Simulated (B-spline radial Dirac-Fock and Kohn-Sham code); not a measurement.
**Core and valence levels of Nb⁴⁺**

System: the Nb⁴⁺ ion, [Kr] 4d1, inside a Watson sphere of charge -4 and radius 3 Å (a model of the Madelung potential; inside it an electron's potential energy is raised by 19.2 eV); nuclear rms radius 4.324 fm (A = 93).

These are calculated numbers from a radial atomic solver; the model is ΔSCF Dirac-Fock with Breit, self-energy and vacuum polarisation, finite nucleus, configuration average. The model has no electron correlation. Energies are counted from the vacuum level.

All terms are in eV, carry their sign (relaxation lowers the binding energy) and add up to the binding energy; ⟨r⟩ is the mean radius of the orbital in the initial state.

```csv
subshell,−ε (Koopmans),relaxation,Gaunt,retardation,QED,binding energy,⟨r⟩ (bohr)
K,19128.3,-54.50,-36.26,2.67,-16.69,19023.5,0.036
L1,2773.4,-26.45,-2.92,0.13,-1.93,2742.3,0.157
L2,2538.4,-29.29,-5.37,0.59,0.20,2504.5,0.135
L3,2442.0,-28.59,-3.82,0.67,-0.01,2410.3,0.139
M1,518.0,-7.96,-0.34,0.00,-0.35,?,0.440
M2,428.1,-8.17,-0.69,0.07,0.04,419.3,0.436
M3,411.8,-7.90,-0.43,0.09,0.00,403.6,0.446
M4,253.6,-8.78,-0.11,0.00,0.04,244.7,0.429
M5,250.6,-8.67,0.00,0.00,0.03,242.0,0.433
N1,98.71,-1.14,-0.04,0.00,-0.05,97.47,1.143
N2,69.87,-1.03,-0.08,0.01,0.01,68.78,1.240
N3,67.49,-0.98,-0.04,0.01,0.00,66.48,1.264
"N4,5",30.58,-0.42,0.01,0.00,0.00,30.17,1.619
```

Q: Which binding energy belongs in the row of M1?

A: 509.4 eV, the sum of the terms in that row (to rounding).

For the deepest level, K (1s), the Breit terms make up -0.177 % of the binding energy, QED -0.088 % and orbital relaxation -0.286 %.

Spin-orbit splittings: 2p 94.28 eV, 3p 15.72 eV, 3d 2.77 eV, 4p 2.30 eV.
